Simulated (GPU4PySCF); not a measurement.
Cr(Bz)2 (C12H12Cr), SMILES [Cr].c1ccccc1.c1ccccc1 (of its parts, which are bonded in the computed structure), neutral, multiplicity 1.

The structure is a stationary point at r2SCAN-D4/def2-TZVP. The spin state was assumed, not searched. The isomer is the one that the SMILES or the coordinates give; other isomers of the formula were not compared.

Method: TDA-PBE/def2-SVPD in GPU4PySCF.

Vertical excitations; the highest root listed may be one member of a degenerate set. Gas-phase values at a fixed geometry.

Q: Estimate the UV-visible absorptions. (An estimate is asked for; the answer gives what the named calculation found.)

A: 
```
state  energy (eV)  λ (nm)      f                                   main pairs
-----  -----------  ------  -----  -------------------------------------------
S1            2.02     615  0.000                   HOMO→LUMO (degenerate set)
S2            2.02     615  0.000                 HOMO→LUMO+1 (degenerate set)
S3            2.60     477  0.000                 HOMO→LUMO+2 (degenerate set)
S4            2.60     477  0.000                 HOMO→LUMO+3 (degenerate set)
S5            2.75     450  0.000                             HOMO→LUMO+4 98 %
S6            3.21     386  0.065                 HOMO→LUMO+7 (degenerate set)
S7            3.22     386  0.065                 HOMO→LUMO+8 (degenerate set)
S8            3.25     382  0.000         HOMO−1→LUMO 50 %, HOMO−2→LUMO+1 50 %
S9            3.36     369  0.000  HOMO−1→LUMO+1, HOMO−2→LUMO (degenerate set)
S10           3.36     369  0.000  HOMO−2→LUMO+1, HOMO−1→LUMO (degenerate set)
S11           3.43     361  0.000                 HOMO→LUMO+5 (degenerate set)
S12           3.43     361  0.000                 HOMO→LUMO+6 (degenerate set)
T1            1.92     647      0                 HOMO→LUMO+2 (degenerate set)
T2            1.92     647      0                 HOMO→LUMO+3 (degenerate set)
T3            1.98     625      0                   HOMO→LUMO (degenerate set)
T4            1.98     625      0                 HOMO→LUMO+1 (degenerate set)
```
Triplets are in the Tamm–Dancoff approximation.
